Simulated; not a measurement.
The cerium ion Ce2+, configuration [Kr] 4d10 4f2 5s2 5p4 5d2 (not the ground configuration). Method: scalar-relativistic Kohn-Sham, PBEsol, spin-polarised, spherical densities, point nucleus; open shells are filled with parallel spins first (spin-orbit coupling, left out, can overturn this in heavy ions); computed with a radial shooting solver on a logarithmic mesh with Libxc functionals.

Local quantities along the radius. ELF = 1/(1 + alpha^2) is the electron localisation function; alpha = (tau - tau_W)/tau_unif compares the Pauli kinetic energy density with that of the uniform gas (summed over spins); -r V(r) is the screened charge that the Kohn-Sham potential of spin up presents (atomic units); s = |grad rho|/(2 (3 pi^2)^(1/3) rho^(4/3)) is the reduced gradient. tau is taken from the large components.

r (bohr),ELF,alpha,-r V(r),s
0.002142,0.999,0.02636,57.35,0.6000
0.002493,0.999,0.02769,57.24,0.5767
0.00288,0.999,0.02935,57.12,0.5595
0.003352,0.999,0.03163,56.97,0.5460
0.003903,0.999,0.03460,56.79,0.5371
0.004543,0.999,0.03852,56.59,0.5325
0.005289,0.998,0.04373,56.36,0.5323
0.006108,0.997,0.05033,56.10,0.5362
0.007111,0.996,0.05980,55.79,0.5447
0.008279,0.995,0.07307,55.44,0.5581
0.009638,0.992,0.09214,55.03,0.5765
0.01113,0.986,0.1185,54.60,0.5987
0.01296,0.975,0.1604,54.07,0.6272
0.01508,0.952,0.2256,53.48,0.6595
0.01756,0.902,0.3290,52.81,0.6924
0.02044,0.805,0.4924,52.06,0.7185
0.02361,0.657,0.7228,51.26,0.7243
0.02749,0.481,1.040,50.31,0.6910
0.032,0.357,1.341,49.26,0.6017
0.03725,0.323,1.448,48.10,0.4706
0.04337,0.378,1.283,46.84,0.3495
0.05008,0.498,1.004,45.53,0.2883
0.0583,0.639,0.7523,44.02,0.2874
0.06788,0.728,0.6112,42.38,0.3325
0.07902,0.745,0.5851,40.60,0.4010
0.09199,0.679,0.6875,38.70,0.4707
0.1062,0.534,0.9335,36.78,0.5052
0.1237,0.376,1.290,34.65,0.4582
0.144,0.336,1.405,32.44,0.3263
0.1676,0.447,1.112,30.19,0.2258
0.1951,0.627,0.7710,27.89,0.2354
0.2254,0.736,0.5984,25.70,0.3213
0.2623,0.747,0.5814,23.41,0.4585
0.3054,0.611,0.7981,21.16,0.6117
0.3556,0.320,1.458,18.95,0.6628
0.4139,0.202,1.988,16.80,0.4220
0.478,0.361,1.332,14.94,0.1904
0.5565,0.652,0.7305,13.00,0.2102
0.6479,0.754,0.5705,11.18,0.3480
0.7542,0.708,0.6418,9.528,0.5128
0.878,0.538,0.9261,8.085,0.6674
1.014,0.343,1.385,6.922,0.7288
1.18,0.279,1.607,5.927,0.6335
1.374,0.403,1.217,5.155,0.5261
1.6,0.587,0.8395,4.514,0.5619
1.848,0.646,0.7395,4.011,0.7014
2.151,0.582,0.8474,3.581,0.9212
2.504,0.429,1.154,3.239,1.215
2.915,0.255,1.709,2.957,1.615
3.394,0.127,2.628,2.720,2.192
3.919,0.057,4.083,2.549,3.034
4.563,0.020,6.945,2.446,4.533
5.312,0.006,13.30,2.389,7.375
6.184,0.001,30.38,2.303,13.30
7.199,0.000,86.52,2.192,26.80
8.314,0.000,295.4,2.106,58.20

On this mesh the ELF has minima near r = 0.037, 0.14, 0.41, 1.2 bohr, which separate the shells, and maxima near 0.079 (0.74), 0.26 (0.75), 0.65 (0.75), 1.8 (0.65).

Cost: the run behind this needed 0.38 s (wall time) on one thread (processor not recorded).
